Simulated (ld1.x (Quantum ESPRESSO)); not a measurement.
**Building the TM potential for germanium (Ge) (PW91, scalar-relativistic).**

ld1.x (Quantum ESPRESSO) 7.5 input, shortened:

```
&input
   title='Ge', zed=32., rel=1, dft='PW91', iswitch=3,
   config='[Ar] 3d10 4s1 4p3'
 /
 &inputp
   pseudotype=2, tm=.true., lloc=2,
   nlcc=.true., rcore=1.05
 /
3
4S  1  0   1.00   0.00  1.70  1.70  0.0
4P  2  1   3.00   0.00  2.05  2.05  0.0
3D  3  2  10.00   0.00  1.10  1.10  0.0
 &test
   configts(1)='3d10 4s1 4p3'
 /
```

What the tests gave:

```json
{
 "Cutoffs needed": "230 Ry and over 300 Ry (the cutoffs (Ry, on a coarse ladder) from which the occupation-weighted sum of valence levels, in a spherical-Bessel basis at the reference potential, stays within 10 and 1 mRy of its value at 400 Ry)",
 "Ghost test": "ghost states, extra bound levels that the all-electron valence spectrum of the same l lacks: s at -453.4 eV, p at -184.4 eV; a true bound ghost makes a file unfit for plane-wave use (spherical-Bessel basis up to 400 Ry, 20 bohr box)",
 "Largest excitation error": "-398 meV (all-electron minus pseudo) for 3d9 4s2 4p2, out of 7 test configurations"
}
```

Generation and tests took about 2 s on one core of a shared server CPU.
